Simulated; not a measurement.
Reactions of `[AlH2][Br]`.

Gas-phase electronic energies from the program, PBE0-D4/def2-TZVP geometries. CCSD(T)/CBS is the MP2 limit (def2-TZVPP, def2-QZVPP) plus CCSD(T) − MP2 in def2-TZVPP, frozen cores. This one scheme is used for every species. No spin–orbit coupling; open shells (•) take unrestricted orbitals. Elements past krypton have def2 core potentials. For Br, Cd outer-core shells are correlated without core-valence functions, which leaves a few kJ/mol of doubt a bond. Scalar relativity is left out up to krypton. One conformer a species, not always the lowest. Close contacts that the SMILES don't draw, and that count in the energies: H···Al 1.92 Å in `B[S][Al]([F])[F]`; Al···F 1.99 Å in `[F][Al]([F])[S][AlH2]`; H···Al 2.01 Å in `[AlH2][S][AlH][SiH3]`.

Problem. Order these by ΔE at CCSD(T)/CBS, lowest first. (An estimate is asked.)
A. `[AlH2][Br]` + `O[SiH2]S` → `[AlH2][O][SiH2]S` + HBr
B. `[AlH2][Br]` + `[SiH3]`• → `[AlH][Br]`• + SiH₄
C. `[AlH2][Br]` + `B[S][Al]([F])[F]` → `[F][Al]([F])[S][AlH2]` + `BBr`
D. `[AlH2][Br]` + `C[Si](F)(Cl)[O][AlH2]` → `[AlH2][O][AlH2]` + `C[Si](F)(Cl)Br`
E. `[AlH2][Br]` + `C[S][Cd][F]` → `[CH3][AlH][Br]` + `[F][Cd][SH]`
F. `[AlH2][Br]` + `[SiH3][AlH][SH]` → `[AlH2][S][AlH][SiH3]` + HBr

Solution. E (-0.77 eV), B (-0.39 eV), A (+0.06 eV), C (+0.29 eV), F (+0.40 eV), D (+0.54 eV).

Largest T1 diagnostic: 0.016, for `[F][Cd][SH]`.

Wall times of runs on species here (2 to 11 atoms): PBE0-D4/def2-TZVPP single point (18 runs), 0.45 to 8.5 s each; PBE0-D4/def2-TZVP vibrational analysis (17 runs), 3.5 s to 4.4 min each. They ran on 2 to 4 threads of various AMD EPYC, Arm Neoverse and Intel Xeon processors (where recorded). Some hosts were shared, and the program was a development build.
